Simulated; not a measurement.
Input:

Input:
```yaml
crystal:
  periodic: [false, false, false]
  atoms:
    - {symbol: Lu, position_ang: [0.15302992, -0.14736871, -0.20865338]}
    - {symbol: F, position_ang: [-1.78418057, -0.04313885, 0.46315687]}
    - {symbol: F, position_ang: [-0.79075941, 1.66557719, -0.01509138]}
    - {symbol: F, position_ang: [1.36770395, -0.45986298, 1.19797781]}
basis:
  gaussian:
    orbitals: def2-TZVP
hamiltonian:
  xc: {name: B2GP-PLYP}
total_charge: 1
magnetization: {spin_polarized: true, initial_magnetization: 1}
correlation: {electrons: outside_noble_gas}
```

Q: Predict the final energy.

A: -1533.71826 Eh (B2GP-PLYP/def2-TZVP). The basis has 189 functions.

The spin state was set by rule; other spins were not relaxed.
